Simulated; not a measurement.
Dy14+, configuration [Kr] 4d10 4f4 5s2 (the NIST ground configuration). Calculated with a radial shooting solver on a logarithmic mesh with Libxc functionals: scalar-relativistic Kohn-Sham, PBE, spin-polarised, spherical densities, finite nucleus; open shells are filled with parallel spins first (spin-orbit coupling, left out, can overturn this in heavy ions); Fermi nuclear charge, rms radius 5.2218 fm.

Normalised radial functions P(r) = r R(r), r in bohr:

r           4d up  5s down  4f down
0.002865   0.0002   0.1307   0.0000
0.003731   0.0004   0.1540   0.0000
0.004897   0.0008   0.1779   0.0000
0.006377   0.0017   0.1981   0.0000
0.008303   0.0035   0.2105   0.0000
0.01081    0.0071   0.2083   0.0001
0.01419    0.0145   0.1817   0.0002
0.01848    0.0285   0.1231   0.0005
0.02406    0.0547   0.0270   0.0012
0.03133    0.1016  -0.1010   0.0030
0.04113    0.1839  -0.2395   0.0075
0.05355    0.3091  -0.3281   0.0178
0.06973    0.4820  -0.3033   0.0405
0.0908     0.6802  -0.1185   0.0872
0.1192     0.8387   0.1978   0.1789
0.1552     0.8268   0.4529   0.3314
0.2021     0.5260   0.4168   0.5585
0.2631    -0.0882  -0.0021   0.8426
0.3426    -0.8375  -0.5381   1.1200
0.4497    -1.3885  -0.6685   1.2932
0.5856    -1.4312  -0.1145   1.2589
0.7625    -1.0411   0.7337   1.0191
0.9929    -0.5313   1.1872   0.6638
1.303     -0.1717   0.9512   0.3176
1.697     -0.0336   0.4355   0.1054
2.21      -0.0033   0.1068   0.0208
2.877     -0.0001   0.0122   0.0020

4d up: eigenvalue -448.58 eV, 1 radial node at r = 0.255 bohr, <r> = 0.578 bohr, 90 % of the charge inside 0.857 bohr. 5s down: eigenvalue -288.04 eV, 4 radial nodes at r = 0.0256, 0.101, 0.263, 0.607 bohr, <r> = 1.07 bohr, 90 % of the charge inside 1.49 bohr. 4f down (empty): eigenvalue -285.69 eV, 0 radial nodes, <r> = 0.621 bohr, 90 % of the charge inside 0.974 bohr.

The run behind this took 0.29 s of wall time on one thread (processor not recorded).
